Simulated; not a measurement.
Complexes of W with 0 d electrons: r2SCAN-D4/def2-TZVP single points on relaxed structures, gas phase. Core potentials for W, no spin–orbit coupling. Names give formal oxidation states. The structures are stationary points that may keep the symmetry of their start. Remarks come from the PBE and PBE0 runs and from stability tests at other levels; not every state was tested. HOMO above LUMO (over both spins in singlets and doublets, within one spin in higher multiplets; at PBE or PBE0), or a gap under 0.15 eV within one spin, warns that the state may not be the lowest or that an electron is smeared out.

```json
{"species": "WO3", "atoms": "4", "state": "singlet", "geometry": "PBE-D4/def2-TZVP", "HOMO (eV)": "-7.59", "LUMO (eV)": "-5.36", "gap (eV)": "2.23", "vertical triplet (eV)": "1.77", "point group (within 0.1 Å)": "C3v", "remarks": "restricted SCF unstable in HF"}
{"species": "cis-WO2(acac)2 (C10H14O6W)", "atoms": "31", "state": "singlet", "geometry": "PBE-D4/def2-SVP", "HOMO (eV)": "-6.24", "LUMO (eV)": "-2.81", "gap (eV)": "3.43", "vertical triplet (eV)": "2.91", "point group (within 0.1 Å)": "C2", "remarks": "–"}
{"species": "W(NMe)2(OH)2 (C2H8N2O2W)", "atoms": "15", "state": "singlet", "geometry": "PBE-D4/def2-SVP", "HOMO (eV)": "-5.77", "LUMO (eV)": "-1.18", "gap (eV)": "4.59", "vertical triplet (eV)": "4.08", "point group (within 0.1 Å)": "C2", "remarks": "–"}
{"species": "WO2(SMe)2 (C2H6O2S2W)", "atoms": "13", "state": "singlet", "geometry": "r2SCAN-D4/def2-SVP", "HOMO (eV)": "-6.61", "LUMO (eV)": "-3.06", "gap (eV)": "3.55", "vertical triplet (eV)": "3.22", "point group (within 0.1 Å)": "–", "remarks": "–"}
{"species": "W(NMe)2F2 (C2H6F2N2W)", "atoms": "13", "state": "singlet", "geometry": "PBE0-D4/def2-SVP", "HOMO (eV)": "-6.29", "LUMO (eV)": "-1.81", "gap (eV)": "4.48", "vertical triplet (eV)": "3.95", "point group (within 0.1 Å)": "–", "remarks": "–"}
{"species": "W(OH)F5 (WOF5H)", "atoms": "8", "state": "singlet", "geometry": "B3LYP-D4/def2-SVP", "HOMO (eV)": "-10.03", "LUMO (eV)": "-4.72", "gap (eV)": "5.31", "vertical triplet (eV)": "5.11", "point group (within 0.1 Å)": "–", "remarks": "gap within one spin near zero at PBE or PBE0 (triplet)"}
```

Q: Estimate the rows for W(SH)F5 (HWSF5) (singlet, PBE-D4/def2-SVP geometry); W(NH)2(OH)2 (WN2O2H4) (singlet, PBE-D4/def2-SVP geometry).

A: 
| species | atoms | state | geometry | HOMO (eV) | LUMO (eV) | gap (eV) | vertical triplet (eV) | point group (within 0.1 Å) | remarks |
| --- | --- | --- | --- | --- | --- | --- | --- | --- | --- |
| W(SH)F5 (HWSF5) | 8 | singlet | PBE-D4/def2-SVP | -8.00 | -5.38 | 2.62 | 2.64 | Cs | gap within one spin near zero at PBE or PBE0 (triplet) |
| W(NH)2(OH)2 (WN2O2H4) | 9 | singlet | PBE-D4/def2-SVP | -6.51 | -1.52 | 5.00 | 4.45 | C2 | – |

The gap (eV) runs from 2.23 (WO3) to 5.31 (W(OH)F5). The vertical triplet (eV) runs from 1.77 (WO3) to 5.11 (W(OH)F5).

Wall time of the runs, where recorded: PBE0-D4/def2-TZVP single point (8 runs, 4 to 31 atoms), 2.1 to 15 s each on 2 to 4 threads, plus one NVIDIA H100 GPU for 2 of the runs; B3LYP-D4/def2-SVP relaxation (8 atoms), 5.5 s on 4 threads; PBE-D4/def2-TZVP relaxation (4 atoms), 7 s on 4 threads; r2SCAN-D4/def2-TZVP single point (18 runs, 4 to 31 atoms), 3.1 to 42 s each on 2 to 4 threads, plus one NVIDIA H100 GPU for 4 of the runs; PBE-D4/def2-SVP relaxation (4 runs, 8 to 31 atoms), 21 s to 1.8 min each on 2 to 4 threads, plus one NVIDIA H100 GPU for one of the runs; PBE0-D4/def2-SVP relaxation (13 atoms), 67 s on 4 threads; r2SCAN-D4/def2-SVP relaxation (13 atoms), 2.9 min on 2 threads. They ran on 2 to 4 threads of various AMD EPYC and Arm Neoverse processors, plus one NVIDIA H100 GPU for 7 of the runs. The times give a sense of scale, and aren't a controlled comparison. The hosts and some GPUs were shared with other jobs. The program was a development build.
